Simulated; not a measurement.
Consider the redistribution: `F[CH]([AlH2])[SiH3]` + `N[AsH][SiH3]` → `F[CH]([AlH2])[SiH2][SiH3]` + `N[AsH2]`.

Computed with an electronic-structure code on PBE0-D4/def2-TZVP structures; ΔE is electronic, products minus reactants. CBS: MP2 limit from def2 TZ/QZ plus the TZ coupled-cluster correction, frozen cores. For As outer-core shells are correlated without core-valence functions, which leaves a few kJ/mol of doubt a bond. Scalar relativity is left out up to krypton. Each species was taken in one conformer, which may not be the lowest.

```tsv
species	MP2/CBS(def2) energy (Eh)
`F[CH]([AlH2])[SiH3]`	-672.43065
`N[AsH][SiH3]`	-2582.32789
`F[CH]([AlH2])[SiH2][SiH3]`	-962.68577
`N[AsH2]`	-2292.06169
```

Question: Work out ΔE.

Answer: ΔE = (-962.68577) + (-2292.06169) − (-672.43065) − (-2582.32789) = 0.01108 Eh = +0.30 eV. CCSD(T)/CBS gives +0.24 eV.

Largest T1 diagnostic among the species: 0.013.

Wall times of runs on species here: PBE0-D4/def2-TZVP vibrational analysis (3 runs), 45 s to 3 min each. They ran on 2 threads of Arm Neoverse V1 or Intel Xeon Platinum 8375C. Shared hosts; development build.
